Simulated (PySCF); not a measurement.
Match each property card to its molecule.

Structures:
1. `C#Cc1ccc(C=O)cc1`
2. `N#[C][Ru]([C]#N)(<-[C-]#[O+])(<-[C-]#[O+])(<-[C-]#[O+])<-[C-]#[O+]`
3. `[SiH3]C[SiH2]O[SiH2]Br`
4. `C[NH][GeH2][SiH2][SiH3]`
5. `C(O)C1CCCC1`

Card P (geometry PBE0-D3(BJ)/def2-SVP):
- Rotational constants A, B, C: 0.661, 0.639, 0.627 GHz
- Static isotropic polarisability (CAM-B3LYP/def2-SVPD): 118.0 au
- Dipole moment (CAM-B3LYP/def2-SVPD): 8.27 D
- HOMO energy (CAM-B3LYP/def2-SVPD): -10.11 eV
- 13C chemical shifts (computed TMS as zero) by class (GIAO PBE0/pcSseg-1 (def2-TZVP on Ru)): 204.7 (2 C), 204.6 (2 C), 117.4 (2 C) ppm
- Lowest singlet excitation (TDDFT CAM-B3LYP/def2-SVPD): 5.43 eV (228 nm, f = 0.008)
- Strongest line among the 10 lowest singlet transitions (TDDFT CAM-B3LYP/def2-SVPD): S8 at 5.98 eV (207 nm, f = 0.043)

Card Q (geometry PBE0-D3(BJ)/def2-SVP):
* Rotational constants A, B, C: 5.058, 0.710, 0.622 GHz
* Static isotropic polarisability (CAM-B3LYP/def2-SVPD): 114.0 au
* Lowest singlet excitation (TDDFT CAM-B3LYP/def2-SVPD): 3.82 eV (324 nm, f = 0.000)
* Point group: Cs
* Strongest line among the 6 lowest singlet transitions (TDDFT CAM-B3LYP/def2-SVPD): S2 at 4.74 eV (261 nm, f = 0.534)
* Dipole moment (CAM-B3LYP/def2-SVPD): 3.16 D
* HOMO energy (CAM-B3LYP/def2-SVPD): -8.48 eV

Card R (geometry PBE0-D3(BJ)/def2-SVP):
* Rotational constants A, B, C: 2.342, 1.220, 0.933 GHz
* Static isotropic polarisability (CAM-B3LYP/def2-SVPD): 114.2 au
* HOMO energy (CAM-B3LYP/def2-SVPD): -8.00 eV
* 13C chemical shifts (computed TMS as zero) by class (GIAO B3LYP/pcSseg-1): 36.1 (1 C) ppm
* Dipole moment (CAM-B3LYP/def2-SVPD): 1.00 D
* Lowest singlet excitation (TDDFT CAM-B3LYP/def2-SVPD): 5.43 eV (228 nm, f = 0.003)
* Strongest line among the 10 lowest singlet transitions (TDDFT CAM-B3LYP/def2-SVPD): S5 at 6.73 eV (184 nm, f = 0.126)

Card S (geometry PBE0-D3(BJ)/def2-SVP):
* Rotational constants A, B, C: 1.590, 0.708, 0.572 GHz
* Static isotropic polarisability (CAM-B3LYP/def2-SVPD): 112.8 au
* HOMO energy (CAM-B3LYP/def2-SVPD): -9.65 eV
* Strongest line among the 10 lowest singlet transitions (TDDFT CAM-B3LYP/def2-SVPD): S10 at 8.26 eV (150 nm, f = 0.075)
* Lowest singlet excitation (TDDFT CAM-B3LYP/def2-SVPD): 7.04 eV (176 nm, f = 0.024)
* Dipole moment (CAM-B3LYP/def2-SVPD): 1.66 D
* Point group: C1

Card T (geometry PBE0-D3(BJ)/def2-SVP):
- Rotational constants A, B, C: 5.509, 1.710, 1.415 GHz
- Static isotropic polarisability (PBE0/def2-SVPD): 74.9 au
- Core binding energies (ΔSCF SCAN, pcX-2 on the ionised atom, pcseg-1 elsewhere, spin-free X2C): C1s 290.2 (×2), C1s 290.4, C1s 290.4 (×2), C1s 291.9, O1s 538.6 eV
- Lowest singlet excitation (TDDFT PBE0/def2-SVPD): 6.88 eV (180 nm, f = 0.004)
- Isotropic shieldings of nuclei other than C and H, by class (GIAO PBE0/pcSseg-1): 289 (1 O) ppm
- Vertical ionisation energy (ΔSCF PBE0/def2-SVPD): 9.93 eV

Species are written as SMILES; each is one conformer at its optimised geometry, gas phase (atoms past krypton carry core potentials, spin–orbit coupling is left out); the electronic structure was computed with PySCF and density fitting. NMR classes are plain means over equivalent atoms (diastereotopic ones count apart unless rotation or inversion swaps them), as if these changed places fast.

Question: Which card belongs to which structure?

Answer: P = 2, Q = 1, R = 4, S = 3, T = 5. What ties each card to its structure:
- 1 (card Q), C9H6O, monoisotopic mass 130.0 u, 10 heavy atoms: point group Cs; an asymmetric top with C = 0.622 GHz; polarisability 114.0 au for 68 electrons; dipole 3.16 D.
- 2 (card P), C6N2O4Ru, monoisotopic mass 265.9 u, 13 heavy atoms: 6 C in 3 classes; an asymmetric top with C = 0.627 GHz; polarisability 118.0 au for 126 electrons; dipole 8.27 D. NMR values of atoms bound to Ru lack the spin–orbit term that these neighbours bring.
- 3 (card S), CH9BrOSi3, monoisotopic mass 199.9 u, 6 heavy atoms: an asymmetric top with C = 0.572 GHz, the lowest such constant on the cards; polarisability 112.8 au for 100 electrons; dipole 1.66 D.
- 4 (card R), CH11GeNSi2, monoisotopic mass 167.0 u, 5 heavy atoms: 1 C in 1 class; an asymmetric top with C = 0.933 GHz; polarisability 114.2 au for 84 electrons; dipole 1.00 D.
- 5 (card T), C6H12O, monoisotopic mass 100.1 u, 7 heavy atoms: core lines of C and O; an asymmetric top with C = 1.415 GHz, the highest such constant on the cards; polarisability 74.9 au for 56 electrons.

Run times: 14 timed runs behind this (inputs of 13 to 19 atoms) took 23 s to 7.5 min of wall time each (median 2.6 min), on one thread of Arm Neoverse N1 (where recorded). Among them: PBE0/pcSseg-1 NMR shielding (19 atoms), 23 s; B3LYP/pcSseg-1 NMR shielding (16 atoms), 34 s; PBE0/pcSseg-1 Ru:def2-TZVP NMR shielding (13 atoms), 2.5 min; PBE0-D3(BJ)/def2-SVP geometry optimisation (5 runs, 13 to 19 atoms), 38 s to 7.5 min each; TDDFT PBE0/def2-SVPD (19 atoms), 3.5 min; TDDFT CAM-B3LYP/def2-SVPD (4 runs, 13 to 16 atoms), 88 s to 6.4 min each. Each time covers all that its run computed. Some hosts were shared with other jobs, which can slow a run.
